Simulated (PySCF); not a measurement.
Molecule: `[SiH3][GeH2][C]#C`, C2H6GeSi.

Mapped SMILES: `[CH:1]#[C:2][GeH2:3][SiH3:4]`; H(Xn) means a hydrogen on atom n.

Geometry PBE0-D3(BJ)/def2-SVP throughout; GIAO in PySCF 2.14, gas phase, one conformer, non-relativistic; equivalent atoms averaged; basis pcSseg-2.

(1) How do the shifts δ (against TMS, GeMe4 at the same level) depend on the functional? (ppm; last column core-seconds on shared hosts with different chips, so compare them loosely)

(2) Which nucleus moves most, in ppm?

Answers

(1) 
```csv
functional,kind,C1,C2,Ge3,Si4,H(Ge3),H(Si4),H(C1),core-s
KT3,GGA,93.1,75.0,-273.0,-95.7,4.28,3.63,2.25,28
PBE0,global hybrid,106.0,86.3,-277.9,-99.9,4.31,3.74,2.09,55
mPW1PW91,global hybrid,105.8,86.1,-276.1,-98.3,4.31,3.72,2.08,54
WP04,global hybrid,97.8,80.9,-251.0,-82.0,3.84,3.28,1.92,56
B97-2,global hybrid,102.4,83.5,-274.7,-95.8,4.27,3.68,2.10,54
BHandHLYP,global hybrid,106.8,86.3,-264.2,-94.6,4.13,3.61,2.19,53
CAM-B3LYP,range-separated hybrid,106.7,88.2,-281.7,-100.1,4.22,3.68,2.10,73
wB97X-D,range-separated hybrid,107.0,86.7,-275.6,-99.5,4.20,3.70,2.12,72
LC-wPBE,range-separated hybrid,112.5,91.2,-276.2,-99.3,4.11,3.65,2.06,82
```

(2) Ge3 (germanium bonded to C, Si, 2 H): from -281.7 ppm with CAM-B3LYP to -251.0 ppm with WP04. The smallest spread is 0.33 ppm, at H(C1). Proton shifts span only some 12 ppm, so a few tenths of a ppm matter as much there as several ppm in carbon.

Relativistic effects, spin–orbit coupling among them, are left out; they matter for Ge and for the light atoms bonded to it.

Hardware used for the timed runs behind this: one thread of Arm Neoverse N1 (where recorded). Some machines were shared with other jobs.
